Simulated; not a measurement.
`Cl[C]1([GeH3])CO1` + `C[SiH2]N` → `C[SiH2][NH][GeH3]` + `ClC1CO1`  (ligand exchange at a Ge–C bond)

Gas-phase electronic energies from the program, PBE0-D4/def2-TZVP geometries. CBS: MP2 limit from def2 TZ/QZ plus the TZ coupled-cluster correction, frozen cores. DFT in def2-TZVPP. For Ge outer-core shells are correlated without core-valence functions, which leaves a few kJ/mol of doubt a bond. Scalar relativity is left out up to krypton. One conformer a species, not always the lowest.

CCSD(T)/CBS gives -25.9 kJ/mol.

Task: Another level gave -26.9 kJ/mol. Which?
A. PBE0-D4/def2-TZVPP
B. HF/def2-TZVPP
C. BHLYP/def2-TZVPP
D. PBE/def2-TZVPP

Result: A. PBE0-D4 -26.9, PBE -22.4, BHLYP -35.0, HF/def2-TZVPP -45.2 kJ/mol.

Largest T1 diagnostic among the species: 0.012.

From r2SCAN to r2SCAN0 (25 % exact exchange), in def2-TZVPP and without D4, ΔE moves by −3.6 kJ/mol. Leaving LDA and LC-ωPBE aside and taking each functional with its dispersion term where it has one, the values, not all of them listed here, spread over 12.2 kJ/mol, from BHLYP-D4 to PBE-D4. At CCSD(T), def2-SVP lies −7.4 kJ/mol from the extrapolated value and def2-TZVPP −3.7 kJ/mol.

CCSD(T)/CBS has its own doubt, a few kJ/mol and more with outer-core shells, so smaller differences from it don't rank the levels.

Wall-clock times of runs on species here (7 to 13 atoms): PBE-D4/def2-TZVPP single point (4 runs), 1.3 to 2.9 s each; CCSD(T)/def2-TZVPP single point (4 runs), 25 s to 4.4 min each. They ran on 2 to 4 threads of Arm Neoverse V1 or Arm Neoverse V2 (where recorded). Some hosts were shared, so the times are rough. The program was a development build.
